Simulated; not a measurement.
Problem. Rf, 104 electrons, occupied as [Rn] 5f14 6d2 7s2. Method: Dirac Kohn-Sham, BLYP, spin-unpolarised, spherical densities, point nucleus; open shells fill j = l - 1/2 first; computed with a radial shooting solver on a logarithmic mesh with Libxc functionals. Some entries of the table are withheld. Estimate them.

orbital  occ.  eigenvalue (hartree)  r(max) (bohr)
1s1/2       2             -5798.904       0.006307
2s1/2       2             -1137.609        0.03963
2p1/2       2                   (1)            (2)
2p3/2       4                   (3)            (4)
3s1/2       2             -297.8496         0.1130
3p1/2       2             -281.0034         0.1038
3p3/2       4             -217.9894         0.1247
3d3/2       4             -193.1138        0.09487
3d5/2       6             -181.4481         0.1002
4s1/2       2             -81.11610         0.2504
4p1/2       2             -73.30983         0.2456
4p3/2       4             -55.90399         0.2846
4d3/2       4             -44.09069            (5)
4d5/2       6             -41.09011            (6)
4f5/2       6             -25.52583         0.2329
4f7/2       8             -24.67327         0.2374
5s1/2       2             -19.18491         0.5054
5p1/2       2             -15.90393         0.5143
5p3/2       4             -11.23387         0.5905
5d3/2       4              -6.56206            (7)
5d5/2       6              -5.88262            (8)
6s1/2       2              -2.80142          1.047
6p1/2       2              -1.78934          1.126
6p3/2       4              -1.04025          1.346
5f5/2       6              -0.65696            (9)
5f7/2       8              -0.54754           (10)
7s1/2       2              -0.20395          2.766
6d3/2       2              -0.08356           (11)
6d5/2       0              -0.05319           (12)

Solution. 
(1) 2p1/2 eigenvalue (hartree): -1100.039
(2) 2p1/2 r(max) (bohr): 0.02710
(3) 2p3/2 eigenvalue (hartree): -834.9991
(4) 2p3/2 r(max) (bohr): 0.03777
(5) 4d3/2 r(max) (bohr): 0.2708
(6) 4d5/2 r(max) (bohr): 0.2813
(7) 5d3/2 r(max) (bohr): 0.6196
(8) 5d5/2 r(max) (bohr): 0.6428
(9) 5f5/2 r(max) (bohr): 0.7354
(10) 5f7/2 r(max) (bohr): 0.7512
(11) 6d3/2 r(max) (bohr): 1.889
(12) 6d5/2 r(max) (bohr): 2.060

Time and hardware: the run behind this needed 0.4 s of wall time on one thread (processor not recorded).
